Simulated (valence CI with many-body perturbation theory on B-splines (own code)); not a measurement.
Results of a calculation; reference values are marked as such.
## Ds XCVI: what the settings do

Level of theory: relativistic CI+MBPT: five valence electrons over a frozen Dirac-Fock core [Ne], radial functions for each j: 6 s, 6 p, 5 d, 3 f, 1 g, with the one-electron correlation potential Σ1 (screened to all orders), the two-electron term Σ2, the three-electron term Σ3, Breit, model QED; selected single and double excitations, second order for the rest, scaled by the run's own slope (own B-spline code, finite nucleus).

The last digits are not significant, and no measured levels were compared; by estimate large intervals hold to a few tenths of a per cent, small ones and those within an open d or f shell to about a per cent. Among the levels kept, up to 670 cm⁻¹ of a level comes from second order outside the variational space, and about a tenth of that is noise between levels of different J, which matters for small intervals.

The reference run has the lowest level (3s^2 3p1/2^2 3p3/2) J=3/2 and an ionisation energy of 15462.7 eV. Its largest variational space holds 10000 state functions.

Levels are named by their leading jj configuration (3d3/2^4 stands for four electrons in 3d with j = 3/2), which in mixed levels can hold well under half, so a name can repeat and another be missing. Letters in brackets count levels of one name in rising energy.

| Level | Reference (cm⁻¹) | Shift (cm⁻¹) |
| --- | --- | --- |
| (3s^2 3p1/2^2 3d3/2) J=3/2 | 3118250 | +3385 |
| (3s^2 3p1/2^2 3d5/2) J=5/2 | 7350660 | -38 |
| (3s^2 3p1/2 3p3/2^2) J=3/2 | 21510600 | -5620 |
| (3s^2 3p1/2 3p3/2^2) J=5/2 | 21639500 | -5608 |
| (3s^2 3p1/2 3p3/2^2) J=1/2 | 21859300 | -5620 |
| (3s 3p1/2^2 3p3/2^2) J=5/2 | 24204500 | -1739 |
| (3s^2 3p1/2 3p3/2 3d3/2) J=3/2 [a] | 24461400 | -2042 |
| (3s^2 3p1/2 3p3/2 3d3/2) J=5/2 [a] | 24553500 | -2214 |
| (3s^2 3p1/2 3p3/2 3d3/2) J=1/2 [a] | 24570000 | -2016 |
| (3s^2 3p1/2 3p3/2 3d3/2) J=1/2 [b] | 24641200 | -2054 |
| (3s^2 3p1/2 3p3/2 3d3/2) J=3/2 [b] | 24655700 | -2093 |
| (3s^2 3p1/2 3p3/2 3d3/2) J=7/2 | 24694600 | -2232 |

The ionisation energy moves by -1.0 eV.

**Question.** Which of these changes was made?
A. correlating orbitals by l 3 3 3 2 1 → 4 4 0 0 0; shift of the energy in Σ1 (hartree) 0 → -166.667
B. scale of Σ1 1 → 0
C. highest l in the core sums 6 → 3

**Answer.** B. scale of Σ1 1 → 0.

Cost: 3 timed runs behind this needed 11 to 18 s of wall time each, on one thread of Arm Neoverse V2. The hosts were shared with other jobs, which can slow a run.
